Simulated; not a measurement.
Two structures of CH$_{5}$FOSSi, closed shell, reached by relaxing down either side of one saddle point (PBE0-D4/def2-TZVP). Energies are electronic, without zero-point energy. Basis: def2-TZVPP and def2-QZVPP; cores frozen in the correlated methods. Extrapolation: Hartree–Fock as exp(−7.88 √X), correlation as X^−2.97. First:

```csv
atom,x (Å),y (Å),z (Å)
H1,-0.0470,1.0145,-1.5749
O2,-0.1240,0.0970,-1.2172
C3,0.0168,0.0849,0.0873
Si4,-0.1158,-1.6623,0.8404
S5,0.2861,1.4060,1.0285
H6,0.2590,2.6024,-0.6164
F7,0.1696,2.7176,-1.5700
H8,0.0239,-1.5515,2.3072
H9,0.9686,-2.4880,0.2538
H10,-1.4373,-2.2205,0.4614
```

Second:

| atom | x (Å) | y (Å) | z (Å) |
| --- | --- | --- | --- |
| H1 | -0.0080 | 1.5642 | -1.8878 |
| O2 | -0.1165 | 0.0947 | -1.2203 |
| C3 | 0.0014 | 0.0296 | -0.0095 |
| Si4 | -0.1129 | -1.6808 | 0.8679 |
| S5 | 0.2776 | 1.4079 | 1.0394 |
| H6 | 0.2901 | 2.3400 | 0.0577 |
| F7 | 0.0913 | 2.5011 | -2.0258 |
| H8 | 0.0467 | -1.4948 | 2.3299 |
| H9 | 0.9731 | -2.5196 | 0.3106 |
| H10 | -1.4430 | -2.2423 | 0.5380 |

Q: Which bonds change from the first to the second?

A: CH₄OSSi ([OH][C]([SiH3])[S]) + HF → CH₄OSSi ([O][C]([SiH3])[SH]) + HF; bonds formed: H1–F7, S5–H6; bonds broken: H1–O2, H6–F7.

Q: Give the saddle point's structure and its height above each. (Judge from chemistry; the value comes from the calculation.)

A: Computed: 0.543 eV above the first and 0.547 eV above the second (CCSD(T) at an estimated basis limit (MP2 extrapolated from triple and quadruple zeta, plus CCSD(T) − MP2 in triple zeta)).
| atom | x (Å) | y (Å) | z (Å) |
| --- | --- | --- | --- |
| H1 | -0.0225 | 1.2505 | -1.6049 |
| O2 | -0.1242 | 0.1449 | -1.2589 |
| C3 | 0.0094 | 0.1003 | -0.0019 |
| Si4 | -0.1117 | -1.6212 | 0.8226 |
| S5 | 0.2884 | 1.4759 | 0.9494 |
| H6 | 0.2546 | 2.3147 | -0.3252 |
| F7 | 0.1281 | 2.4269 | -1.5919 |
| H8 | 0.0330 | -1.4569 | 2.2859 |
| H9 | 0.9797 | -2.4504 | 0.2590 |
| H10 | -1.4350 | -2.1847 | 0.4659 |

T1 diagnostic: at most 0.019.

Labels in which every atom is bracketed show which atoms are joined, not bond orders.

For scale, one of the runs: CCSD(T)/def2-TZVPP, 247 basis functions, launched by `dft run in.yaml --threads 4 --pin off --events-out ev --progress --plain --max-ram 9574MiB`. Hardware: 4 CPU threads of an Intel Xeon, shared host. Wall time 3.4 min; peak host memory 5.1 GiB.
